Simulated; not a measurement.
A nudged elastic band was laid between two geometries of CH₅Ga (7 atoms, charge 0, multiplicity 1).

Theory: RKS B3LYP-D4/def2-SVP.

```yaml
movable_images: 5
climbing_image: yes
spring: 5.0 eV/Å²
optimiser: quadratic models (default)
start_path: through a guess of the saddle point
force_threshold: 0.03 eV/Å
iteration_limit: 60
end_points: relaxed
```

Initial state:

```xyz
7
Properties=species:S:1:pos:R:3
Ga 0.698 -0.451 0.675
H 1.988 -1.192 0.147
C -0.598 0.359 -0.585
H -0.486 -0.025 -1.610
H 0.463 -0.340 2.232
H -0.431 1.450 -0.611
H -1.634 0.199 -0.248
```

Final state:

```xyz
7
Properties=species:S:1:pos:R:3
Ga -0.008 -0.195 0.914
H 1.736 -0.535 -0.637
C -1.032 0.728 -0.235
H 1.257 -1.097 -0.854
H 0.663 -1.094 1.966
H -0.700 0.917 -1.258
H -1.916 1.276 0.104
```

(1) Which bonds break or form, and what moves?

(2) Give the energies along the band, and the barrier.

(3) What is the geometry of the highest image?

Results:

(1) Bonds broken: Ga1–H2, C3–H4. Bonds formed: H2–H4. CH5Ga becomes CH3Ga + H2.

(2) It converged. The highest image is number 4 of 0 to 6, 310.1 kJ/mol above the first end and 61.0 kJ/mol above the last; the last end lies 249.1 kJ/mol above the first. Neighbouring images differ by up to 2.0 eV, so the band resolves the path poorly. A vibrational analysis at the climbing image gives one clearly imaginary mode, 1282i cm⁻¹: a first-order saddle point. The orbitals stay closed-shell, which can raise the energy where a bond breaks towards radicals; this wasn't checked here.

```
image  path coordinate (Å)  energy (kJ/mol)  Ga1–H2 (Å)  C3–H4 (Å)  H2–H4 (Å)
    0                 0.00              0.0        1.58       1.10       3.25
    1                 0.71              0.0        1.58       1.10       3.31
    2                 1.41             19.3        1.58       1.11       2.69
    3                 2.12            120.7        1.62       1.16       1.81
    4                 2.82            310.1        1.83       1.65       1.00
    5                 3.58            260.2        2.24       2.31       0.78
    6                 4.34            249.1        2.36       2.99       0.77
```

(3) 
```xyz
7
Properties=species:S:1:pos:R:3:forces:R:3
Ga 0.461 0.012 0.962 0.00 0.00 0.00
H 1.431 -0.537 -0.495 0.00 0.00 0.00
C -0.778 0.444 -0.391 0.00 0.00 0.00
H 0.466 -0.577 -0.757 0.00 0.00 0.00
H 0.667 -0.954 2.171 0.00 0.00 0.00
H -0.383 1.043 -1.224 0.00 0.00 0.00
H -1.863 0.569 -0.265 0.00 0.00 0.00
```

The run took 4.9 min on 1 thread of Arm Neoverse N1, on a shared host, peak memory 0.24 GiB.
